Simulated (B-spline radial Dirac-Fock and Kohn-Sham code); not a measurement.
# Elastic scattering of 1.08 keV electrons by atomic bohrium

Calculated with a radial B-spline solver, using relativistic (Dirac) partial waves in the static field of the Dirac-Fock atom with Furness-McCarthy exchange, without polarisation or absorption potentials.

The run's input, task.json:

```json
{"items": [{
  "Z": 107,
  "q": 0,
  "cfg": [[1, 0, 2], [2, 0, 2], [2, 1, 6], [3, 0, 2], [3, 1, 6], [3, 2, 10], [4, 0, 2], [4, 1, 6], [4, 2, 10], [4, 3, 14], [5, 0, 2], [5, 1, 6], [5, 2, 10], [5, 3, 14], [6, 0, 2], [6, 1, 6], [6, 2, 5], [7, 0, 2]],
  "A": 270,
  "rrms": 5.9733,
  "do": "elastic",
  "energies": [[1080.0, 0]],
  "theta": [0, 10, 20, 30, 40, 50, 60, 70, 80, 90, 100, 110, 120, 130, 140, 150, 160, 170, 180]
}]}
```

Run with: `python xray2_run.py task.json out`

```
θ (°)  dσ/dΩ (Å²/sr)  Sherman function
    0           53.1             0.000
   10           5.57             0.005
   20          0.785            -0.001
   30          0.236            -0.072
   40          0.115            -0.003
   50          0.115             0.162
   60         0.0652             0.226
   70        0.00910            -0.255
   80         0.0376            -0.249
   90         0.0886            -0.017
  100         0.0616             0.095
  110        0.00640             0.150
  120         0.0290            -0.356
  130         0.0895            -0.166
  140         0.0703            -0.135
  150        0.00453            -0.329
  160         0.0511             0.043
  170          0.224             0.008
  180          0.325             0.000
```

The total elastic cross section is 3.20 Å², the first transport cross section 0.749 Å² and the second, weighted with (3/2) sin²θ, 0.811 Å². The mean deflection is ⟨1 − cos θ⟩ = 0.234, and 11 % of the collisions scatter beyond 90°.

On this grid of angles the cross section has minima near 70°, 110°, 150°, from interference among the few low partial waves with large phase shifts.

Phase shifts modulo π (rad) for κ = −1 to −5: 0.232, 0.889, -1.313, -0.419, 0.613.
